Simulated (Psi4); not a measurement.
thallium atom (Tl), doublet (core potentials on Tl).

Here is a job for Psi4.
```
memory 2 GB

molecule mol {
0 2
Tl    0.000000    0.000000    0.000000
}

set {
  basis def2-sv(p)
  reference uks
}

energy('wb97x-v')
print_variables()
```

Problem. What <S^2> does Psi4 with WB97X-V/def2-SV(P) give?

Solution. 0.752

Problem. Give the total energy at the level WB97X-V/def2-SV(P).

Solution. -4692.8723 eV

These values belong to the state on which the SCF converged, which isn't shown to be the lowest.
